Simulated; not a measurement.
An input meant for the cluster Sr₆S₅⁺ (charge 1, doublet; atoms displaced at random, 0.03 Å in each coordinate).

```yaml
crystal:
  periodic: [false, false, false]
  atoms:
    - {symbol: Sr, position_ang: [-0.217620, -0.266020, -0.194975]}
    - {symbol: Sr, position_ang: [1.202471, -3.470154, 0.690471]}
    - {symbol: Sr, position_ang: [3.178142, -1.310051, -1.887250]}
    - {symbol: Sr, position_ang: [-2.199681, -3.040337, -1.811771]}
    - {symbol: Sr, position_ang: [-4.113071, -1.658056, 0.906234]}
    - {symbol: Sr, position_ang: [-5.277894, -0.719345, -2.636126]}
    - {symbol: S, position_ang: [2.470442, -0.959357, 0.685915]}
    - {symbol: S, position_ang: [-1.446868, -2.688334, 1.059984]}
    - {symbol: S, position_ang: [0.681593, -2.602421, -2.041883]}
    - {symbol: S, position_ang: [-5.025691, -3.114550, -1.363878]}
    - {symbol: S, position_ang: [-2.889230, -0.071741, -1.242455]}
basis:
  gaussian: {orbitals: def2-SVP}
total_charge: 4
magnetization: {spin_polarized: true, initial_magnetization: 0}
hamiltonian: {xc: {name: SVWN5}}
scf: {lower_state_search: off}
output: {forces: true}
```

```sh
$ dft run in.yaml --threads 4 --pin off --events-out ev --progress --plain --max-ram 6963MiB
```

It prints (some lines left out):

```
Functional definition: SVWN5
2711 factors; their error is unknown
mean field evaluation 1: about -58904.1696 eV, gradient 8.5e1 eV
mean field evaluation 2: about -57561.5741 eV, gradient 2.9e2 eV
mean field evaluation 4: about -58730.3588 eV, gradient 1.4e2 eV
mean field evaluation 8: about -58950.7469 eV, gradient 1.4e1 eV
mean field evaluation 16: about -58951.6710 eV, gradient 8.9e0 eV
mean field evaluation 32: about -58952.7710 eV, gradient 7.2e-1 eV
mean field -58952.78846415 eV, -2166.4750164223 hartree, gradient 7.9e-6 eV, S^2 0.995221; 0 other end points of the search recorded, 0 dependent functions left out
reference -58952.78861225 eV, -2166.4750218648 hartree; 68, 68 occupied and 160, 160 virtual orbitals, 2711 factors
Total energy: -58952.78861225 eV, -2166.4750218648 hartree
Atom 0 at    -0.217620    -0.266020    -0.194975 Å, force    -0.245170     0.581791     0.420883 eV/Å
Atom 1 at     1.202471    -3.470154     0.690471 Å, force     0.205746    -1.136525     0.842484 eV/Å
Atom 2 at     3.178142    -1.310051    -1.887250 Å, force     1.146306     0.087048    -1.058275 eV/Å
Atom 3 at    -2.199681    -3.040337    -1.811771 Å, force     0.456871    -0.715972    -0.256254 eV/Å
Atom 4 at    -4.113071    -1.658056     0.906234 Å, force    -0.178663    -0.128857     1.232223 eV/Å
Atom 5 at    -5.277894    -0.719345    -2.636126 Å, force    -0.762046     0.722380    -0.842325 eV/Å
Atom 6 at     2.470442    -0.959357     0.685915 Å, force    -0.701394    -0.165556    -0.347006 eV/Å
Atom 7 at    -1.446868    -2.688334     1.059984 Å, force    -0.193260     0.556987    -0.897016 eV/Å
Atom 8 at     0.681593    -2.602421    -2.041883 Å, force     0.093938     0.658334     0.808292 eV/Å
Atom 9 at    -5.025691    -3.114550    -1.363878 Å, force     0.614012     0.592417     0.158181 eV/Å
Atom 10 at    -2.889230    -0.071741    -1.242455 Å, force    -0.436341    -1.052045    -0.061187 eV/Å
Dipole moment:     0.086452     0.719077    -1.240220 e Å
Checks for a lower state left out: stability, starts, cluster_reference, orbital_swaps, neighbouring_geometries, increment
```

In this input the charge is far from what the species holds (4 typed, 1 meant). The run converged. The result belongs to that input, not to the species as meant.

In the def2 sets Sr takes a core potential; there is no spin–orbit coupling. The unrestricted singlet has broken spin symmetry (⟨S²⟩ up to 1.00).

Timing: the calculation behind this (11 atoms in its input) needed 44 s of wall time on 4 threads of Intel Xeon at 2.5 GHz. The host was shared, so the time is rough. The program was a development build.
